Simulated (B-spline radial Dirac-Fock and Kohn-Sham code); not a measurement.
**Core-hole lifetimes of Cr²⁺**

System: Cr²⁺, [Ar] 3d4, inside a Watson sphere of charge -2 and radius 2.4 Å (a model of the Madelung potential; inside it an electron's potential energy is raised by 12.0 eV).

These are calculated numbers from a B-spline atomic structure program; the model is independent-particle rates on relativistic LDA orbitals of the hole state (multipoles up to L = 3, Coulomb Auger matrix elements, transition energies from Dirac-Fock).

Partial widths are in eV. Coster-Kronig decay leaves a hole in the same principal shell; its rates are the weakest part of the model, often 1.5 to 2.5 times too large and more for N holes. Holes without an open Auger channel, or with an unreliable SCF state, are not listed.

```
hole  radiative  Auger  Coster-Kronig  total  fluorescence yield  lifetime (fs)
   K      0.289  0.727              0   1.02                   ?              ?
  L1    0.00192  0.248           5.71   5.96            0.000323          0.111
  L2    0.00101  0.326              0  0.327             0.00307           2.01
  L3    0.00100  0.331              0  0.332             0.00302           1.98
  M1   2.39e-05      0          0.424  0.424            5.64e-05           1.55
  M2   1.83e-05      0          0.611  0.611            3.00e-05           1.08
  M3   1.75e-05      0          0.584  0.584            3.00e-05           1.13
```

Question: What are the fluorescence yield and the lifetime of the K hole?

Answer: The yield is the radiative width over the total, 0.284, and the lifetime is ħ/Γ = 0.648 fs.
